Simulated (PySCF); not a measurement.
In(H)(Me)2(OH2) (C2H9InO), SMILES O.[CH3][InH][CH3] (of its parts, which are bonded in the computed structure), neutral, multiplicity 1.

Coordinates come from a B3LYP-D3(BJ)/def2-SVP optimisation. The structure was generated by enumeration; whether it is a known compound was not checked. The def2 effective core potentials stand for the cores of In; spin–orbit coupling is left out.

Level of theory: PBE/def2-TZVP (PySCF).

The molecule is in vacuum.

```yaml
total_energy: -346.83245 hartree
highest_occupied_level: -5.60 eV
lowest_empty_level: -1.36 eV
orbital_gap: 4.24 eV
dipole_moment: 3.07 D
quadrupole, principal values (traceless, Buckingham form, about the centre of nuclear charge): -9.15, -5.52, 14.66 D·Å
mean_static_polarisability: 76.3 bohr³ (11.31 Å³)
polarisability_principal_values: 63.9, 76.9, 88.2 bohr³
```
